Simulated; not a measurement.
Reactions of C₂H₆GeO₂, SMILES `[CH3][GeH2][O]C=O`.

Gas-phase electronic energies from the program, PBE0-D4/def2-TZVP geometries. CCSD(T)/CBS adds triple-zeta CCSD(T) − MP2 to the extrapolated MP2 energy (def2 sets, frozen cores). This one scheme is used for every species. DFT in def2-TZVPP. B3LYP here is the variant with VWN-RPA as its local correlation; programs differ in this. Elements past krypton have def2 core potentials. For Br, Ge, Te outer-core shells are correlated without core-valence functions, which leaves a few kJ/mol of doubt a bond. Scalar relativity is left out up to krypton. One conformer a species, not always the lowest.

```csv
reaction,B3LYP-D4 (eV),ωB97X-V (eV),r2SCAN-D4 (eV),CCSD(T)/CBS(def2) (eV)
`[CH3][GeH2][O]C=O` + `BO` → `B[O][GeH2][CH3]` + `O=CO`,0.14,0.14,0.15,0.15
`[CH3][GeH2][O]C=O` + HBr → `[CH3][GeH2][Br]` + `O=CO`,-0.46,-0.46,-0.48,-0.45
`[CH3][GeH2][O]C=O` + `OC=S` → `[CH3][GeH2][O]C=S` + `O=CO`,0.03,0.06,0.05,0.05
`[CH3][GeH2][O]C=O` + `C#CC=O` → `CC#CC=O` + `O=C[O][GeH3]`,0.05,0.07,0.03,0.15
`[CH3][GeH2][O]C=O` + H₂Te → `[CH3][GeH2][TeH]` + `O=CO`,-0.26,-0.21,-0.27,-0.28
`[CH3][GeH2][O]C=O` + `[CH3][Al]1[CH2][CH2]1` → `C[CH]1[CH2][Al]1[CH3]` + `O=C[O][GeH3]`,0.45,0.46,0.47,0.48
`[CH3][GeH2][O]C=O` + `N=CO` → `[CH3][GeH2]/[N]=C\O` + `O=CO`,0.48,0.51,0.47,0.47
```

Largest T1 diagnostic: 0.018, for `OC=S`.

Wall-clock times of runs on species here (2 to 14 atoms): PBE0-D4/def2-TZVPP single point (17 runs), 0.25 to 4.2 s each; CCSD(T)/def2-TZVPP single point (17 runs), 0.75 s to 8 min each. They ran on 2 to 4 threads of various AMD EPYC, Arm Neoverse and Intel Xeon processors (where recorded). Some hosts were shared with other jobs. The program was a development build.
